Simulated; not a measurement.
Q: The astatine anion At-, [Rn], held by a Watson sphere: a shell of charge +1 at radius R that stands for the Madelung well of a crystal (potential energy -1/R inside, -1/r outside, in hartree with lengths in bohr). Method: scalar-relativistic Kohn-Sham, PBE, spin-polarised, spherical densities, finite nucleus; Fermi nuclear charge, rms radius of each element as measured or else 0.836 A^(1/3) + 0.57 fm; computed with a radial shooting solver on a logarithmic mesh with Libxc functionals. Response by self-consistent Sternheimer equations with the Hartree and adiabatic LDA kernel, the relativistic mass of each level held fixed and spin-orbit coupling left out. The sphere does not respond.

| R (bohr) | e(5d) (eV) | e(6s) (eV) | e(6p) (eV) | <r> 6p (bohr) | sum of <r^2> (bohr^2) | X-ray form factor at sin(theta)/lambda = 0.1 1/angstrom | alpha (bohr^3) |
|---|---|---|---|---|---|---|---|
| 2.64 | -39.165 | -19.576 | -7.216 | 2.635 | 84.57 | 80.754 | 44.08 |
| 3.04 | -38.772 | -19.069 | -6.877 | 2.685 | 86.58 | 80.677 | 48.73 |
| 4.4 | -37.674 | -17.703 | -5.621 | 2.799 | 91.66 | 80.516 | 66.23 |
| 4.44 | -37.644 | -17.668 | -5.586 | 2.802 | 91.77 | 80.514 | 66.72 |
| 5.95 | -36.602 | -16.559 | -4.452 | 2.852 | 94.46 | 80.457 | 82.61 |
| 6.19 | -36.461 | -16.413 | -4.304 | 2.857 | 94.72 | 80.453 | 84.59 |

Estimate the row for R = 6.13 bohr.

A: e(5d) (eV) -36.495; e(6s) (eV) -16.449; e(6p) (eV) -4.340; <r> 6p (bohr) 2.856; sum of <r^2> (bohr^2) 94.66; X-ray form factor at sin(theta)/lambda = 0.1 1/angstrom 80.454; alpha (bohr^3) 84.11.

Cost: 7 timed runs behind this needed 0.49 to 0.5 s of wall time each (median 0.49 s), on one thread (processor not recorded).
